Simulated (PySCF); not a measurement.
C3H10FSi2 (doublet state).
Geometry (GFN2-xTB, Å), atoms numbered from 1 in this order:
```
atom  x, y, z in Å
F1    -2.0974   -1.3034   -1.0543
C2    -0.7518   -1.0731   -0.8767
C3    -0.4824   -0.5373    0.5147
Si4   -1.5526    1.0635    0.8218
C5     0.9125   -0.1807    0.7494
Si6    2.1500    0.2930   -0.5373
H7    -0.4481   -0.3605   -1.6482
H8    -0.2477   -2.0312   -1.0459
H9    -0.8338   -1.2714    1.2485
H10   -1.1142    2.0611   -0.1517
H11   -1.2711    1.4856    2.1933
H12   -2.9648    0.7308    0.6594
H13    1.1961   -0.1362    1.7912
H14    1.7208    1.4638   -1.3224
H15    3.4050    0.6038    0.1455
H16    2.3719   -0.7987   -1.4989
```

The hyperfine couplings belong to this conformer and change with its torsions.

The species is `FC[C@H]([SiH3])[CH][SiH3]` [radical].

Method: UKS B3LYP, pcH-1 on C F H Si, non-relativistic, mean-field spin-orbit, GIAO (PySCF 2.14.0). The structure is a single GFN2-xTB conformer in the gas phase; no vibrational or solvent corrections. A GFN2-xTB geometry isn't a minimum of the functional, and hyperfine couplings can be far from their values at a DFT geometry. No stability test was run, so a lower SCF solution isn't excluded.

Q: The isotropic 13C couplings are +71.9, -24.3, +14.4 MHz. Assign them to C2; C3; C5.

A: 
```json
{"site": "C2", "a_iso (MHz)": "+14.4", "ρ(0) (bohr⁻³)": "+0.0128", "position": "2 bonds from C5", "distance from C5 (Å)": "2.49", "spin population": "+0.01", "largest |T| (MHz)": "3.1"}
{"site": "C3", "a_iso (MHz)": "-24.3", "ρ(0) (bohr⁻³)": "-0.0216", "position": "1 bond from C5", "distance from C5 (Å)": "1.46", "spin population": "-0.06", "largest |T| (MHz)": "6.2"}
{"site": "C5", "a_iso (MHz)": "+71.9", "ρ(0) (bohr⁻³)": "+0.0641", "position": "largest spin population", "distance from C5 (Å)": "0.00", "spin population": "+0.93", "largest |T| (MHz)": "137.9"}
```

Q: Match the computed a_iso(29Si) values -129.2, +45.6 MHz with the sites Si4; Si6.

A: 
| site | a_iso (MHz) | ρ(0) (bohr⁻³) | position | distance from C5 (Å) | spin population | largest \|T\| (MHz) |
| --- | --- | --- | --- | --- | --- | --- |
| Si4 | -129.2 | +0.1456 | 2 bonds from C5 | 2.76 | +0.07 | 22.2 |
| Si6 | +45.6 | -0.0513 | 1 bond from C5 | 1.85 | -0.03 | 2.3 |

Q: Match the computed a_iso(1H) values +66.4, -52.9, +43.9, +10.3, +3.0, -0.2 MHz (means over equivalent nuclei) with the sites H7; H8; H9; H10/H11/H12; H13; H14/H15/H16.

A: 
```json
{"site": "H7", "a_iso (MHz)": "-0.2", "ρ(0) (bohr⁻³)": "-0.0001", "position": "γ, 3 bonds from C5", "distance from C5 (Å)": "2.76", "bound to": "C2", "spin population there": "+0.01", "largest |T| (MHz)": "4.9"}
{"site": "H8", "a_iso (MHz)": "+3.0", "ρ(0) (bohr⁻³)": "+0.0007", "position": "γ, 3 bonds from C5", "distance from C5 (Å)": "2.83", "bound to": "C2", "spin population there": "+0.01", "largest |T| (MHz)": "5.3"}
{"site": "H9", "a_iso (MHz)": "+66.4", "ρ(0) (bohr⁻³)": "+0.0149", "position": "β, 2 bonds from C5", "distance from C5 (Å)": "2.12", "bound to": "C3", "spin population there": "-0.06", "largest |T| (MHz)": "8.1"}
{"site": "H10/H11/H12", "a_iso (MHz)": "+10.3", "ρ(0) (bohr⁻³)": "+0.0023", "position": "γ, 3 bonds from C5", "distance from C5 (Å)": "3.41", "bound to": "Si4", "spin population there": "+0.07", "largest |T| (MHz)": "4.2"}
{"site": "H13", "a_iso (MHz)": "-52.9", "ρ(0) (bohr⁻³)": "-0.0118", "position": "α, 1 bond from C5", "distance from C5 (Å)": "1.08", "bound to": "C5", "spin population there": "+0.93", "largest |T| (MHz)": "33.3"}
{"site": "H14/H15/H16", "a_iso (MHz)": "+43.9", "ρ(0) (bohr⁻³)": "+0.0098", "position": "β, 2 bonds from C5", "distance from C5 (Å)": "2.73", "bound to": "Si6", "spin population there": "-0.03", "largest |T| (MHz)": "5.2"}
```

ρ(0) is the spin density at the nucleus and T the dipolar tensor; a_iso includes a spin–orbit part; entries for several nuclei are means. The Mulliken spin populations are largest on C5 (+0.93) and Si4 (+0.07). C5 is the only atom above +0.15. The angles at C5 add up to 359.9°, so it is planar; its axial dipolar tensor and the negative coupling of its proton fit spin in a p orbital normal to that plane.

Nuclei that the bonding pattern makes equivalent are averaged, as if the motion that swaps them (rotation, inversion, ring flip) were fast. The three 1H nuclei of mean +43.9 MHz run from -1.7 to 70.9 MHz in the frozen geometry. The three 1H nuclei of mean +10.3 MHz run from -3.8 to 38.4 MHz in the frozen geometry.

The PySCF run behind this (16 atoms in its input) took 81 s of wall time on one thread of Arm Neoverse V2, with a peak memory of 0.96 GiB. The host was shared with other jobs.
